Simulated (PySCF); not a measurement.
## Tl(CH3)I2 at several levels of theory

Computed with PySCF 2.14.0 (density fitting, no spin-orbit coupling) at the geometry relaxed with BP86:

```xyz
7
Tl(CH3)I2 (singlet)
Tl    0.6312    0.0000   -0.1712
C     2.8690    0.0000   -0.2795
H     3.1209    0.0000   -1.3564
H     3.2162    0.9196    0.2237
H     3.2162   -0.9196    0.2237
I    -0.9320    2.3056   -0.1254
I    -0.9320   -2.3056   -0.1254
```

| level | basis | state | HOMO (eV) | gap (eV) | charge on Tl1 (e) | dipole about the centre of mass (D) | largest force component (eV/Å) |
| --- | --- | --- | --- | --- | --- | --- | --- |
| BP86 | Tl def2-SVP with ECP60, C def2-SVP, H def2-SVP, I def2-SVP with ECP28 | singlet | -6.22 | 2.51 | 0.34 | 3.87 | 0.03 |
| PBE | the same | singlet | -6.11 | 2.53 | 0.34 | 3.79 | 0.06 |
| BP86 | Tl def2-TZVP with ECP60, C def2-TZVP, H def2-TZVP, I def2-TZVP with ECP28 | singlet | -6.33 | 2.54 | 0.59 | 3.76 | 0.34 |
| BP86 | Tl x2c-SVPall, C x2c-SVPall, H x2c-SVPall, I x2c-SVPall | singlet | -6.13 | 2.48 | 0.46 | 3.69 | 0.19 |

Charges are Mulliken's, which hang on the basis. The relaxation used the grid (50, 194), these runs (75, 302) or, all-electron (x2c bases, spin-free X2C Hamiltonian), (99, 590).

Q: A further run in the first row's basis gives HOMO (eV) -8.40, gap (eV) 6.43, charge on Tl1 (e) 0.40, dipole about the centre of mass (D) 4.01, largest force component (eV/Å) 0.34. Which level was it?
A. HF
B. CAM-B3LYP
C. wB97X

A: B. The others give HOMO -9.38 eV (wB97X); -9.63 eV (HF).

In the first row's basis the gap widens with exact exchange: 2.5 eV for BP86, PBE (none); 6.4 to 9.9 eV for CAM-B3LYP, wB97X, Hartree–Fock (rising or full at long range).

Run times: 7 timed runs behind this (inputs of 7 atoms) needed 4.5 to 55 s of wall time each (median 12 s), on 2 threads of Arm Neoverse V1. The hosts were shared with other jobs, which can slow a run.
